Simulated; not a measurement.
Reactions of ClH4NSSi (`N[SiH](S)Cl`).

Gas-phase electronic energies from the program, PBE0-D4/def2-TZVP geometries. CCSD(T)/CBS is the MP2 limit (def2-TZVPP, def2-QZVPP) plus CCSD(T) − MP2 in def2-TZVPP, frozen cores. This one scheme is used for every species. DFT in def2-TZVPP. B3LYP here is the variant with VWN-RPA as its local correlation; programs differ in this. Elements past krypton have def2 core potentials. For Ga, Ge, Nb outer-core shells are correlated without core-valence functions, which leaves a few kJ/mol of doubt a bond. Scalar relativity is left out up to krypton. Each species was taken in one conformer, which may not be the lowest. Close contacts that the SMILES don't draw, and that count in the energies: Ga···S 2.70 Å in `N[SiH](S)[GaH2]`.

| reaction | CCSD/CBS(def2) (kJ/mol) | HF/CBS(def2) (kJ/mol) | ωB97X-V (kJ/mol) | B3LYP-D4 (kJ/mol) | CCSD(T)/CBS(def2) (kJ/mol) |
| --- | --- | --- | --- | --- | --- |
| `N[SiH](S)Cl` + `[GaH3]` → `N[SiH](S)[GaH2]` + HCl | 95 | 136 | 100 | 92 | 89 |
| `N[SiH](S)Cl` + `NCO[SiH3]` → `[SiH3]O[SiH](S)Cl` + `NCN` | -56 | -59 | -50 | -51 | -55 |
| `N[SiH](S)Cl` + CH₃OH → `CO[SiH](N)Cl` + H₂S | -49 | -62 | -48 | -49 | -47 |
| `N[SiH](S)Cl` + `N[Si@H](O)N[Si@@H](N)F` → `N[Si@H](F)N[Si@@H](N)Cl` + `N[SiH](O)S` | 7 | -4 | 9 | 11 | 10 |
| `N[SiH](S)Cl` + H₂ → `S[SiH2]Cl` + NH₃ | 45 | 33 | 46 | 48 | 48 |
| `N[SiH](S)Cl` + `[NH2][GeH2][OH]` → `[NH2][GeH2][O][SiH](N)Cl` + H₂S | -78 | -89 | -78 | -81 | -77 |
| `N[SiH](S)Cl` + `N[SiH2]O[SiH](N)O` → `N[SiH2]O[SiH](N)Cl` + `N[SiH](O)S` | 5 | -3 | 5 | 5 | 6 |
| `N[SiH](S)Cl` + `[OH][Nb](=[S])([Cl])[Cl]` → `N[SiH](O)S` + `[S]=[Nb]([Cl])([Cl])[Cl]` | -15 | -18 | -6 | -13 | -17 |
| `N[SiH](S)Cl` + `N[SiH2]CBCl` → `N[SiH2]C[SiH](N)Cl` + `SBCl` | -15 | -3 | -19 | -21 | -18 |
| `N[SiH](S)Cl` + H–F → `N[SiH](F)Cl` + H₂S | -88 | -114 | -90 | -88 | -84 |

Largest T1 diagnostic: 0.022, for `[OH][Nb](=[S])([Cl])[Cl]`.

Wall times of runs on species here (2 to 15 atoms): PBE0-D4/def2-TZVPP single point (27 runs), 0.05 to 8.1 s each on 2 to 4 threads, plus one NVIDIA H100 GPU for 6 of the runs; PBE0-D4/def2-TZVP vibrational analysis (19 runs), 0.15 s to 2.7 min each on 2 to 4 threads, plus one NVIDIA H100 GPU for one of the runs. They ran on various AMD EPYC, Arm Neoverse and Intel Xeon processors (where recorded). Some hosts and some GPUs were shared, and the program was a development build.
